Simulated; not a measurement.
Al(NMe3)2H3 (C6H21AlN2). The state is a singlet with charge 0. Geometry PBE-D4/def2-SVP, basis def2-TZVP.

```json
{"run": "A", "HOMO (eV)": "-5.88", "LUMO (eV)": "0.91"}
{"run": "B", "HOMO (eV)": "-6.85", "LUMO (eV)": "1.11"}
{"run": "C", "HOMO (eV)": "-5.61", "LUMO (eV)": "0.32"}
{"run": "D", "HOMO (eV)": "-6.44", "LUMO (eV)": "0.74"}
{"run": "E", "HOMO (eV)": "-9.12", "LUMO (eV)": "2.49"}
```

HSE06 is defined as in plane-wave codes, on full-range PBE exchange.

Task: The runs used HSE06, PBE, PBE0, r2SCAN, ωB97M-V. Estimate which is which.

Result: A r2SCAN (0 % exact exchange); B PBE0 (25 % exact exchange); C PBE (0 % exact exchange); D HSE06 (range-separated); E ωB97M-V (range-separated). Exact exchange lowers occupied and raises empty levels; among semilocal functionals meta-GGAs tend to open the gap a little, and such runs are hard to tell apart. The gap grows from 5.94 eV (PBE) to 11.61 eV (ωB97M-V).

Cost: 5 timed runs behind this (inputs of 30 atoms) needed 8.5 to 41 s of wall time each (median 17 s), on 4 threads of Arm Neoverse V2. The hosts were shared, so the times are rough. The program was a development build.
